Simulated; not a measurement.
Values are calculated unless marked as measured or tabulated.
Problem. Species: U3+. Configuration: [Hg] 5f4 6p5 (not the ground configuration). Level of theory: Dirac Kohn-Sham, BLYP, spin-unpolarised, spherical densities, finite nucleus; open shells fill j = l - 1/2 first; Fermi nuclear charge, rms radius 5.8571 fm (a radial shooting solver on a logarithmic mesh with Libxc functionals).

Spin-orbit splittings of the eigenvalues, e(l+1/2) - e(l-1/2), with zeta = 2 splitting/(2l+1) and mean radii in bohr:

shell  occ.  splitting (eV)  zeta (eV)  <r> j=l-1/2  <r> j=l+1/2
2p        6            3828       2552      0.04576      0.05599
3p        6           881.8      587.9       0.1382       0.1566
3d       10           179.0      71.60       0.1351       0.1405
4p        6           229.9      153.3       0.3183       0.3549
4d       10           42.29      16.92       0.3517       0.3626
4f       14           11.01      3.147       0.3521       0.3575
5p        6           54.30      36.20       0.6953       0.7751
5d       10               ?          ?       0.8709       0.8995
5f        4          0.8206     0.2345        1.448        1.486
6p        5           8.910      5.940        1.648        1.868

Estimate the 5d splitting.

Solution. 8.008 eV (zeta = 3.203 eV).

Cost: the calculation behind this took 0.26 s on one thread (processor not recorded).
